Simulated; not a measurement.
C$_{2}$H$_{7}$ClO$_{2}$Si, SMILES `CO[Si](C)(O)Cl` at its PBE0-D4/def2-TZVP geometry, where that method's forces vanish. Charge 0, multiplicity 1.

| atom | x (Å) | y (Å) | z (Å) |
| --- | --- | --- | --- |
| C1 | 1.847 | -0.668 | -0.563 |
| O2 | 1.145 | 0.298 | 0.184 |
| Si3 | -0.434 | 0.673 | 0.042 |
| C4 | -1.581 | -0.637 | 0.644 |
| O5 | -0.709 | 2.027 | 0.899 |
| Cl6 | -0.798 | 1.012 | -1.968 |
| H7 | 1.738 | -0.496 | -1.638 |
| H8 | 1.499 | -1.680 | -0.331 |
| H9 | 2.903 | -0.597 | -0.300 |
| H10 | -2.619 | -0.327 | 0.508 |
| H11 | -1.429 | -1.568 | 0.095 |
| H12 | -1.410 | -0.825 | 1.706 |
| H13 | -0.154 | 2.789 | 0.724 |

**Question.** For each bond, give half the difference of the two atoms' forces along it (eV/Å; positive pushes the atoms apart) under PBE-D4, r2SCAN-D4, B3LYP-D4, ωB97M-V in def2-TZVPP. (Estimate.)

**Answer.** The program gave:
```json
{"bond": "C1–O2", "length (Å)": "1.409", "PBE-D4": "0.20", "r2SCAN-D4": "0.29", "B3LYP-D4": "0.30", "ωB97M-V": "0.26"}
{"bond": "C1–H7", "length (Å)": "1.094", "PBE-D4": "0.09", "r2SCAN-D4": "-0.06", "B3LYP-D4": "-0.09", "ωB97M-V": "-0.11"}
{"bond": "C1–H8", "length (Å)": "1.095", "PBE-D4": "0.08", "r2SCAN-D4": "-0.06", "B3LYP-D4": "-0.09", "ωB97M-V": "-0.10"}
{"bond": "C1–H9", "length (Å)": "1.091", "PBE-D4": "0.08", "r2SCAN-D4": "-0.06", "B3LYP-D4": "-0.12", "ωB97M-V": "-0.10"}
{"bond": "O2–Si3", "length (Å)": "1.628", "PBE-D4": "0.24", "r2SCAN-D4": "-0.04", "B3LYP-D4": "-0.03", "ωB97M-V": "-0.03"}
{"bond": "Si3–C4", "length (Å)": "1.842", "PBE-D4": "-0.11", "r2SCAN-D4": "-0.04", "B3LYP-D4": "0.01", "ωB97M-V": "-0.05"}
{"bond": "Si3–O5", "length (Å)": "1.626", "PBE-D4": "0.28", "r2SCAN-D4": "0.04", "B3LYP-D4": "0.06", "ωB97M-V": "0.10"}
{"bond": "Si3–Cl6", "length (Å)": "2.070", "PBE-D4": "0.07", "r2SCAN-D4": "0.04", "B3LYP-D4": "0.16", "ωB97M-V": "0.03"}
{"bond": "C4–H10", "length (Å)": "1.092", "PBE-D4": "0.10", "r2SCAN-D4": "-0.01", "B3LYP-D4": "-0.05", "ωB97M-V": "-0.04"}
{"bond": "C4–H11", "length (Å)": "1.092", "PBE-D4": "0.11", "r2SCAN-D4": "0.00", "B3LYP-D4": "-0.05", "ωB97M-V": "-0.03"}
{"bond": "C4–H12", "length (Å)": "1.092", "PBE-D4": "0.10", "r2SCAN-D4": "-0.01", "B3LYP-D4": "-0.05", "ωB97M-V": "-0.05"}
{"bond": "O5–H13", "length (Å)": "0.959", "PBE-D4": "0.32", "r2SCAN-D4": "0.02", "B3LYP-D4": "-0.02", "ωB97M-V": "-0.06"}
```

B3LYP here is the variant with VWN-RPA as its local correlation; programs differ in this.

Wall-clock times of runs on this molecule (13 atoms): PBE0-D4/def2-TZVPP single point, 3.6 s; r2SCAN-D4/def2-TZVPP single point, 4.4 s; B3LYP-D4/def2-TZVPP single point, 4.5 s; PBE-D4/def2-TZVPP single point, 4.6 s; wB97M-V/def2-TZVPP single point, 7.5 s; PBE0-D4/def2-TZVP relaxation, 44 s. They ran on one NVIDIA H100 GPU, with 2 threads of AMD EPYC 7R13. The hosts and some GPUs were shared with other jobs. The program was a development build.
